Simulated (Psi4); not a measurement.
Input for Psi4 (neopentane as a triplet, with one C–H bond stretched to twice its usual length, not relaxed):
```
memory 2 GB

molecule {
0 3
C    -0.34720000   -0.45630000    1.41800000
C     0.00000000   -0.00000000   -0.00000000
C     0.13620000    1.52320000   -0.02650000
C    -1.11060000   -0.42940000   -0.96000000
C     1.32160000   -0.63760000   -0.43150000
H    -1.28560000   -0.01290000    1.74410000
H    -0.44850000   -1.53870000    1.45810000
H     0.43180000   -0.16000000    2.11730000
H     0.38330000    1.86840000   -1.02820000
H    -0.79500000    1.99640000    0.27780000
H     0.92240000    1.84940000    0.65100000
H    -2.06060000    0.01440000   -0.66980000
H    -1.22350000   -1.51140000   -0.95580000
H    -0.88220000   -0.11370000   -1.97580000
H     1.24540000   -1.72280000   -0.41930000
H     2.93000000   -0.05040000    0.91110000
H     1.58670000   -0.32500000   -1.43930000
}

set {
  basis sto-3g
  reference uks
}

energy('b3lyp')
print_variables()
```

What is the computed total energy (B3LYP/STO-3G in Psi4)?

-195.1851 Eh

Estimate the dipole moment that B3LYP/STO-3G returns for this input.

0.51 D

What is the nuclear repulsion energy, which depends on the geometry alone and not on the functional or basis?

196.3712 Eh

Give the <S^2> at the level B3LYP/STO-3G.

2.002

These values belong to the state on which the SCF converged, which isn't shown to be the lowest.
